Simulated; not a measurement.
Reaction (formal exchange of groups at a Ge–O bond): `[CH3][Ge]([OH])([F])[F]` + CH₄ → `[CH3][Ge]([CH3])([F])[F]` + H₂O

Computed with an electronic-structure code on PBE0-D4/def2-TZVP structures; ΔE is electronic, products minus reactants. CCSD(T)/CBS adds triple-zeta CCSD(T) − MP2 to the extrapolated MP2 energy (def2 sets, frozen cores). This one scheme is used for every species. DFT in def2-TZVPP. B3LYP here is the variant with VWN-RPA as its local correlation; programs differ in this. HSE06 is defined as in plane-wave codes. For Ge outer-core shells are correlated without core-valence functions, which leaves a few kJ/mol of doubt a bond. Scalar relativity is left out up to krypton. Each species was taken in one conformer, which may not be the lowest.

```
           level  ΔE (kJ/mol)  difference from CCSD(T)/CBS
       r2SCAN-D4         58.8                          9.0
         PBE0-D4         50.5                          0.7
        HSE06-D4         50.6                          0.8
    CAM-B3LYP-D4         59.3                          9.5
          B2PLYP         60.0                         10.2
           B3LYP         59.6                          9.8
    MP2/def2-SVP         70.8                         21.0
CCSD(T)/def2-SVP         68.7                         18.9
  MP2/def2-TZVPP         55.3                          5.5
   HF/def2-QZVPP         69.7                         19.9
     CCSD(T)/CBS         49.8                            0
```

Largest T1 diagnostic among the species: 0.012.

At CCSD(T), def2-SVP lies +18.9 kJ/mol from the extrapolated value and def2-TZVPP +5.4 kJ/mol. In def2-TZVPP, CCSD(T) changes the Hartree–Fock value by −14.4 kJ/mol (the triples alone add −0.5 kJ/mol) and MP2 changes it by −14.3 kJ/mol.

CCSD(T)/CBS has its own doubt, a few kJ/mol and more with outer-core shells, so smaller differences from it don't rank the levels.

Wall-clock times of runs on species here (3 to 11 atoms): PBE0-D4/def2-TZVPP single point (4 runs), 0.2 to 2.6 s each on 2 to 4 threads; B3LYP-D4/def2-TZVPP single point (4 runs), 0.25 to 3.9 s each on 2 to 4 threads; HSE06-D4/def2-TZVPP single point, 2.8 s on 4 threads; CCSD(T)/def2-SVP single point (4 runs), 0.15 to 7 s each on 2 to 4 threads; MP2/def2-QZVPP single point (2 runs), 16 to 19 s each on 4 threads; CCSD(T)/def2-TZVPP single point (4 runs), 0.3 s to 2.7 min each on 2 to 4 threads. The processor was Intel Xeon Platinum 8488C (where recorded). Some hosts were shared, and the program was a development build.
